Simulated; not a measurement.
Saddle height: PBE against PBE0 for 6 heavy main-group (beyond krypton) species (kcal/mol; each level at its own relaxed geometries; where no basis is named, def2-TZVP with def2 ECPs; DFT functionals carry a dispersion term only where D3 is named).

```csv
species,quantity,PBE,PBE0,PBE − PBE0
"GeI4, singlet",D4h saddle (square planar; mode on I atoms) above the Td minimum,44.3,50.9,-6.6
"SbFCl2, singlet","Cs saddle (planar T-shaped, Cl on the stem, trans Cl/F; mode on F atoms) above the Cs minimum",31.0,36.6,-5.6
"SbF2Cl, singlet","C2v saddle (planar T-shaped, Cl on the stem, trans F/F; mode on F atoms) above the Cs minimum",32.5,38.1,-5.6
"SnH2(SiH3)2, singlet",Cs saddle (tetrahedral; mode on H atoms) above the C2v minimum,0.5,0.5,0.0
"Sn(Me)2Cl2 (SMILES [CH3][Sn]([CH3])([Cl])[Cl]), singlet",Cs saddle (; mode on H atoms) above the C2v minimum,0.3,0.3,0.0
"SnH(SiH3)3, singlet",Cs saddle (tetrahedral; mode on H atoms) above the C3v minimum,0.4,0.5,0.0
```

Over these rows PBE lies above PBE0 in 0 and below it in 3. Mean signed difference -2.98 kcal/mol (median -2.80), mean absolute 2.98 kcal/mol. Range: -6.6 (GeI4, singlet) to +0.0 (SnH2(SiH3)2, singlet); nearest: SnH2(SiH3)2, singlet; Sn(Me)2Cl2 (SMILES [CH3][Sn]([CH3])([Cl])[Cl]), singlet; SnH(SiH3)3, singlet.

Energies are electronic, between relaxed structures, without zero-point terms. PBE0 is itself an approximate functional, so these are differences between two approximations. How the rows were picked: each rests on the lowest structure that PBE0 found for a species, and only if it has the bonds drawn (isomer and cluster sets apart). 9 such values of this class stand on points that pass the checks (modes over 15 cm⁻¹, clear bonding, no singlet with degenerate open orbitals and, where defined, T1 under 0.022 for singlets or 0.03 for open shells and <S²> within 0.1 of the pure value); species with a large T1 in CCSD(T) are not taken. For 8 of them PBE reaches like points (same bonds, angles within 12°, torsions within 30°, angle sums at three-coordinate atoms within 8°) that pass too; the other 1 are left out, so the spread may be understated. These 6, one a species, are a random draw from those not tabulated elsewhere. Differences are taken before rounding.
